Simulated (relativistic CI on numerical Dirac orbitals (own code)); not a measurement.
# Line list: Electric-dipole lines, Bk¹⁴⁺

Computed by Dirac-Coulomb-Breit CI, KLI orbitals optimised for each configuration, QED by a radiative potential, unscaled Slater integrals (own radial code, finite nucleus).

CI space (outside the closed core [Xe] 4f14 5d10): 5f²6s²6p, 5f6s²6p², 5f³6s², 5f²6s6p², 5f²6s²6d, 5f⁴6s, 5f6s6p³, 5f³6s6p, 6s²6p²6d, 5f6s²6p6d, 5f²6s²6f, 6s²6p²7s, 6s²6p³, 6s6p⁴, 5f²6p³, 5f6p⁴, 5f6p³6d. Double excitations out of closed p, d and f shells are left out; levels of such configurations are missing from the list, as are those of other unlisted configurations, and high levels can miss mixing partners.

| λ vac (Å) | Lower | Upper | A (s⁻¹) | gf | Branching (%) |
| --- | --- | --- | --- | --- | --- |
| 431.52 | 5f²6s²6p ⁴H°7/2 [5] | 5f²6s6p² ²H9/2 [133] | 9.77e+08 | 2.73e-01 | 16.6 |
| 443.52 | 5f²6s²6p ⁴I°11/2 [7] | 5f²6s6p² ²H9/2 [133] | 2.29e+09 | 6.74e-01 | 38.9 |
| 448.38 | 5f²6s²6p ⁴G°11/2 [12] | 5f²6s6p² ²I11/2 [143] | 1.10e+09 | 3.98e-01 | 21.2 |
| 449.26 | 5f²6s²6p ²I°13/2 [13] | 5f²6s6p² ²I11/2 [143] | 2.63e+09 | 9.55e-01 | 50.6 |
| 449.50 | 5f²6s²6p ²H°9/2 [20] | 5f²6s6p² ²F7/2 [157] | 2.44e+09 | 5.91e-01 | 56.1 |
| 458.25 | 5f²6s²6p ⁴I°9/2 [3] | 5f²6s6p² ⁴H9/2 [103] | 1.72e+09 | 5.40e-01 | 39.0 |
| 459.67 | 5f²6s²6p ²K°13/2 [22] | 5f²6s6p² ²I11/2 [158] | 2.65e+09 | 1.01e+00 | 46.4 |
| 462.74 | 5f²6s²6p ⁴G°9/2 [11] | 5f²6s6p² ⁴H7/2 [134] | 1.38e+09 | 3.54e-01 | 27.0 |
| 464.52 | 5f²6s²6p ⁴G°9/2 [11] | 5f²6s6p² ²H9/2 [133] | 1.24e+09 | 4.00e-01 | 21.0 |
| 467.88 | 5f²6s²6p ²G°9/2 [8] | 5f²6s6p² ⁴F9/2 [121] | 1.06e+09 | 3.47e-01 | 26.9 |
| 469.00 | 5f²6s²6p ²F°7/2 [17] | 5f²6s6p² ⁴F9/2 [144] | 2.35e+09 | 7.74e-01 | 48.3 |
| 471.16 | 5f²6s²6p ²K°13/2 [22] | 5f²6s6p² ⁴H13/2 [151] | 1.83e+09 | 8.53e-01 | 41.8 |
| 472.52 | 5f²6s²6p ²H°11/2 [23] | 5f²6s6p² ⁴H13/2 [151] | 2.37e+09 | 1.11e+00 | 54.1 |
| 472.88 | 5f²6s²6p ⁴I°9/2 [3] | 5f²6s6p² ⁶I7/2 [97] | 3.09e+09 | 8.28e-01 | 72.5 |
| 474.81 | 5f²6s²6p ²H°9/2 [20] | 5f²6s6p² ⁴F9/2 [144] | 1.78e+09 | 6.02e-01 | 36.6 |
| 474.82 | 5f²6s²6p ⁴G°7/2 [9] | 5f²6s6p² ⁴F7/2 [120] | 1.58e+09 | 4.26e-01 | 36.0 |
| 474.82 | 5f²6s²6p ⁴I°11/2 [7] | 5f²6s6p² ⁴H11/2 [118] | 1.82e+09 | 7.38e-01 | 41.7 |
| 476.78 | 5f²6s²6p ⁴G°5/2 [4] | 5f²6s6p² ⁴F5/2 [110] | 1.70e+09 | 3.47e-01 | 39.5 |
| 477.62 | 5f²6s²6p ²G°9/2 [8] | 5f²6s6p² ⁴H11/2 [118] | 1.33e+09 | 5.45e-01 | 30.5 |
| 481.07 | 5f²6s²6p ⁴G°11/2 [12] | 5f²6s6p² ⁴H13/2 [130] | 2.61e+09 | 1.27e+00 | 57.6 |
| 482.08 | 5f²6s²6p ²I°13/2 [13] | 5f²6s6p² ⁴H13/2 [130] | 1.84e+09 | 8.97e-01 | 40.6 |
| 482.38 | 5f²6s²6p ⁴F°5/2 [10] | 5f²6s6p² ⁴F7/2 [120] | 1.68e+09 | 4.70e-01 | 38.5 |
| 484.44 | 5f²6s²6p ²D°3/2 [6] | 5f²6s6p² ⁴F5/2 [110] | 1.84e+09 | 3.88e-01 | 42.8 |
| 490.21 | 5f²6s²6p ⁴G°5/2 [4] | 5f²6s6p² ⁴F3/2 [104] | 3.06e+09 | 4.42e-01 | 77.4 |
| 493.09 | 5f²6s²6p ⁴H°7/2 [5] | 5f²6s6p² ⁴H9/2 [103] | 1.81e+09 | 6.59e-01 | 41.1 |
| 494.24 | 5f³6s² ⁴I°11/2 [27] | 5f³6s6p ⁴K11/2 [173] | 1.81e+09 | 7.97e-01 | 61.5 |
| 498.97 | 5f²6s²6p ⁴G°9/2 [11] | 5f²6s6p² ⁴H11/2 [118] | 8.81e+08 | 3.95e-01 | 20.2 |
| 505.81 | 5f³6s² ⁴I°13/2 [29] | 5f³6s6p ⁶H15/2 [182] | 1.31e+09 | 8.03e-01 | 64.9 |
| 510.08 | 5f²6s²6p ⁴H°7/2 [5] | 5f²6s6p² ⁶I7/2 [97] | 1.10e+09 | 3.43e-01 | 25.9 |
| 523.68 | 5f³6s² ⁴I°15/2 [34] | 5f³6s6p ⁴K17/2 [186] | 2.37e+09 | 1.75e+00 | 99.4 |

Terms are leading LS components. Brackets give the number of a level in order of energy, since labels repeat. The list gives strong lines, with weight on those to low levels, without lines whose two gauges differ by over a factor of 2.5, among the lowest 200 of 2254 levels, so that lines to higher ones, which can be the strongest, are missing. Levels whose partners in the same complex of configurations lie outside the list can be far off, and so can their lines. Rates are taken at the computed energies, electric ones in the length gauge.

At this charge transitions that keep the count of f electrons are usually good to a few per cent. Terms inside the open d or f shell come out 10 to 20 % too wide with unscaled integrals. Levels and lines within the n = 5 or 6 shells can be off by up to 10 % or somewhat more, and those that change n by about 2 %, since core polarisation is missing. Levels that differ in their count of f electrons can be misplaced by several ten thousand cm⁻¹, since the correlation energy of f electrons is missing or only estimated; rates across such gaps can be off by orders of magnitude. The computed lowest level isn't the tabulated ground level, which NIST ASD gives as 5f2 6p °; for such ions that label comes from theory and may be the wrong one.

LS names give the leading component of a level, which can be under half, so a name can repeat, a term be missing and a line seem to break the LS rules.

Run time: the calculation behind this took 3.8 s of wall time on one thread of Intel Xeon Platinum 8259CL (Skylake/Cascade Lake). The host was shared with other jobs, which can slow a run.
